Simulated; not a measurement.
Program: an electronic-structure code. Geometries: PBE0-D4/def2-TZVP. ΔE: electronic, gas phase. CBS: MP2 limit from def2 TZ/QZ plus the TZ coupled-cluster correction, frozen cores. This one scheme is used for every species, atoms too. For atomizations the MP2-based limit and the directly extrapolated one differ by several kJ/mol either way, and by 10 to 25 for some Ge, Se and Sn compounds, so smaller differences from it don't rank the levels. Open shells (•) are unrestricted, without spin–orbit coupling. Spin–orbit coupling would lower the free atoms: a little for C, F. Bonds to Zn are less sure, by a few kJ/mol each and by 10 to 20 or more in all where they break to atoms, as the def2 sets lack core-valence functions. Scalar relativity is left out up to krypton.

Consider the atomization: `F[C]1=C[CH2][Zn]1` → 3 C• + F• + 3 H• + Zn (atom).

| species | HF/def2-SVP energy (Eh) |
| --- | --- |
| `F[C]1=C[CH2][Zn]1` | -1992.04895 |
| C• | -37.64523 |
| F• | -99.28405 |
| H• | -0.49928 |
| Zn (atom) | -1777.56148 |

(1) Work out ΔE.

Largest T1 diagnostic among the species: 0.019.

Answers

(1) ΔE = 3 × (-37.64523) + 3 × (-0.49928) + (-99.28405) + (-1777.56148) − (-1992.04895) = 0.76989 Eh = +2021.3 kJ/mol. CCSD(T)/CBS gives +2887.5 kJ/mol.

The D4 term adds +25.3 kJ/mol with B3LYP and +12.9 kJ/mol with PBE0; it sums over pairs of atoms, weighted by their polarisabilities, and B3LYP, whose exchange is more repulsive, gets the larger term. In def2-TZVPP, CCSD(T) changes the Hartree–Fock value by +836.3 kJ/mol (the triples alone add +73.0 kJ/mol) and MP2 changes it by +937.8 kJ/mol; breaking electron pairs costs correlation energy, which Hartree–Fock lacks. Leaving LDA and LC-ωPBE aside and taking each functional with its dispersion term where it has one, the values, not all of them listed here, spread over 285.5 kJ/mol, from BHLYP-D4 to PBE-D4. LDA lies +442.2 kJ/mol from PBE without D4, its usual overbinding.

B3LYP here is the variant with VWN-RPA as its local correlation; programs differ in this.

Wall-clock times of runs on species here (8 atoms): LC-wPBE/def2-TZVPP single point, 1.4 s; PBE-D4/def2-TZVPP single point, 1.4 s; PBE0-D4/def2-TZVPP single point, 1.6 s; BHLYP-D4/def2-TZVPP single point, 1.6 s; PBE0-D4/def2-TZVP relaxation, 12 s; PBE0-D4/def2-TZVP vibrational analysis, 61 s. They ran on 4 threads of Intel Xeon 6975P-C. The hosts were shared with other jobs. The program was a development build.
